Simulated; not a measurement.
Question: These are the eigenvalues of the occupied orbitals of an atom or ion with whole-number occupations (hartree). All-electron calculation, non-relativistic Kohn-Sham, PBE, spin-polarised, spherical densities, point nucleus. Program: a radial shooting solver on a logarithmic mesh with Libxc functionals.

orbital  eigenvalue
1s down   -4762.487
1s up     -4762.487
2s up     -846.9089
2s down   -846.9080
2p up     -822.8042
2p down   -822.8035
3s up     -222.2367
3s down   -222.2365
3p up     -210.1144
3p down   -210.1142
3d up     -187.4584
3d down   -187.4580
4s up     -59.82702
4s down   -59.82658
4p up     -53.98314
4p down   -53.98266
4d up     -43.02071
4d down   -43.02010
4f up     -27.63585
4f down   -27.63530
5s up     -13.55901
5s down   -13.55798
5p up     -11.11688
5p down   -11.11589
5d up      -6.74279
5d down    -6.74170
6s up      -2.12939
6s down    -2.11378
6p up      -1.43683
5f up      -1.43004
5f down    -1.42644
6p down    -1.41788
6d up      -0.45896
7s up      -0.37798
7s down    -0.36644

Which element is it, and in what charge state? The configuration may be excited.

Answer: Z = 104, rutherfordium, charge +1: Rf+ in [Rn] 5f14 6d(up 1, down 0) 7s2. The list shows which subshells hold electrons but not how many an open one holds; the 1s level, -4762.5 hartree, gives Z - s = 97.6 by -(Z - s)^2/2, which with screening narrows Z to a few neighbours, and the depths of the outer levels then fix element, charge and occupations together.

Time and hardware: the calculation behind this needed 0.29 s of wall time on one thread (processor not recorded).
